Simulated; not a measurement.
Isoelectronic series with 11 electrons, all held in the configuration [Ne] 3s1, which need not be the ground one along the series. All-electron calculation, Dirac Kohn-Sham, LDA (Slater exchange, Perdew-Wang correlation), spin-unpolarised, spherical densities, finite nucleus; Fermi nuclear charge, rms radius of each element as measured or else 0.836 A^(1/3) + 0.57 fm. Program: a radial shooting solver on a logarithmic mesh with Libxc functionals. Total energies (hartree) and orbital eigenvalues (hartree) (* marks an orbital that is empty in some or all of the ions):

ion    E (hartree)     3p1/2*      3s1/2      2p3/2      2p1/2      2s1/2
K8+     -578.56861   -5.41115   -6.10076  -16.31806  -16.42732  -18.95730
Co16+  -1264.87796  -18.19623  -19.48062  -47.76323  -48.32595  -52.44703
Br24+  -2227.13701  -38.38608  -40.28284  -95.30532  -97.11605  -102.8998
Tc32+  -3475.18189  -66.21824  -68.75677  -159.0293  -163.5474  -171.0910
Sb40+  -5022.52715  -102.0471  -105.2680  -239.0730  -248.6945  -258.1270
Pr48+   -6887.2377  -146.3582  -150.3147  -335.6191  -354.0263  -365.5151
Ho56+   -9093.1885  -199.8023  -204.5611  -448.8937  -481.5247  -495.2786
Re64+  -11672.2009  -263.2502  -268.8938  -579.1672  -633.8716  -650.1486
Bi72+  -14666.9576  -337.8800  -344.5022  -726.7543  -814.7501  -833.8413
Pa80+  -18135.8595  -425.3206  -433.0083  -892.0152  -1029.349  -1051.511

Time and hardware: 10 timed runs behind this needed 0.05 to 0.07 s of wall time each (median 0.06 s), on one thread of Intel Xeon Platinum 8488C. The hosts were shared with other jobs, which can slow a run.
